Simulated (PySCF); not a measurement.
Identify the unknown among the candidates.

All candidates are C6H14O.

| technique | computed result |
| --- | --- |
| Dipole | 1.17 D [PBE0/pcSseg-1] |
| 13C NMR | chemical shifts (computed TMS as zero) by class: 87.2 (1 C), 61.4 (1 C), 34.8 (1 C), 28.2 (3 C) ppm [GIAO PBE0/pcSseg-1] |
| NMR, other nuclei | isotropic shieldings of nuclei other than C and H, by class: 310 (1 O) ppm [GIAO PBE0/pcSseg-1] |
| Rotational structure | rotational constants A, B, C: 4.257, 1.539, 1.526 GHz [GFN2-xTB] |
| 1H NMR | chemical shifts (computed TMS as zero) by class: 3.56 (3 H), 3.04 (2 H), 0.94 (9 H) ppm [GIAO PBE0/pcSseg-1] |

The electronic properties come from PySCF, for the isolated species, density fitting. Levels stand in brackets. Geometry: GFN2-xTB, one conformer, isolated molecule. NMR classes are plain means over equivalent atoms (diastereotopic ones count apart unless rotation or inversion swaps them), as if these changed places fast.

Question: Which candidate is it?
A. `CC[C@@H](C)[C@H](C)O`
B. `CCCCOCC`
C. `CCC(CC)OC`
D. `COCC(C)(C)C`

Answer: D. It is `COCC(C)(C)C`. Numbering: `[CH3:1][O:2][CH2:3][C:4]([CH3:5])([CH3:6])[CH3:7]`. Its formula, C6H14O, gives 0 degrees of unsaturation, so no ring and no π bond. 6 carbons fall into 4 classes; from least to most shielded: sp3 carbon bound to oxygen [C3] (87.2 ppm), methoxy carbon [C1] (61.4 ppm), quaternary sp3 carbon [C4] (34.8 ppm), methyl carbon [C5/C6/C7] (28.2 ppm, 3 C). Hydrogen classes from least to most shielded: 3 H on a methoxy carbon, C1 (3.56 ppm, a mean of values up to 0.6 ppm apart in this geometry), 2 H on an sp3 carbon bound to oxygen, C3 (3.04 ppm), 9 H on 3 methyl carbons, C5/C6/C7 (0.94 ppm, a mean of values up to 1.1 ppm apart in this geometry). The other shieldings belong to: 310 ppm, ether oxygen [O2]. The optimised geometry has point group Cs and is an asymmetric top.

The others, at the same levels:
- `CC[C@@H](C)[C@H](C)O` fails: it has 6 carbon classes against 4; its computed 13C shifts are 75.6 (1 C), 45.6 (1 C), 24.0 (1 C), 23.5 (1 C), 19.0 (1 C), 15.2 (1 C) ppm, 1H shifts are 3.59 (1 H), 1.30 (1 H), 1.15 (3 H), 1.14 (3 H), 1.06 (3 H), 0.84 (1 H), 0.77 (1 H), -0.16 (1 H) ppm and rotational constant A is 3.427 GHz (against 4.257 GHz).
- `CCCCOCC` fails: it has 6 carbon classes against 4; its computed 13C shifts are 76.1 (1 C), 71.2 (1 C), 37.7 (1 C), 25.4 (1 C), 18.0 (1 C), 17.1 (1 C) ppm, 1H shifts are 3.55 (2 H), 3.54 (2 H), 1.50 (2 H), 1.45 (2 H), 1.28 (3 H), 1.02 (3 H) ppm and rotational constant A is 6.208 GHz (against 4.257 GHz).
- `CCC(CC)OC` fails: its computed 13C shifts are 86.1 (1 C), 58.5 (1 C), 29.2 (2 C), 10.7 (2 C) ppm, 1H shifts are 3.49 (3 H), 3.01 (1 H), 1.58 (2 H), 1.33 (2 H), 1.00 (6 H) ppm and rotational constant A is 2.825 GHz (against 4.257 GHz).

Each candidate is one conformer, not necessarily the lowest. Dipoles, sizes and rotational constants follow the conformer. The torsions of the flexible species, by atom-mapped SMILES:
- `[CH3:1][O:2][CH2:3][C:4]([CH3:5])([CH3:6])[CH3:7]`: C1–O2–C3–C4 180°, O2–C3–C4–C5 -60°
- `[CH3:1][CH2:2][C@@H:3]([CH3:4])[C@H:5]([CH3:6])[OH:7]`: C1–C2–C3–C4 78°, C2–C3–C5–C6 73°, H–O7–C5–C3 66°
- `[CH3:1][CH2:2][CH2:3][CH2:4][O:5][CH2:6][CH3:7]`: C1–C2–C3–C4 -177°, C2–C3–C4–O5 66°, C3–C4–O5–C6 -179°, C4–O5–C6–C7 178°
- `[CH3:1][CH2:2][CH:3]([CH2:4][CH3:5])[O:6][CH3:7]`: C1–C2–C3–C4 -168°, C2–C3–C4–C5 -63°, C2–C3–O6–C7 -162°

Run times: 5 timed runs behind this (inputs of 21 atoms) took 24 s to 1.7 min of wall time each (median 50 s), on one thread of Arm Neoverse N1 (where recorded). Some hosts were shared with other jobs.
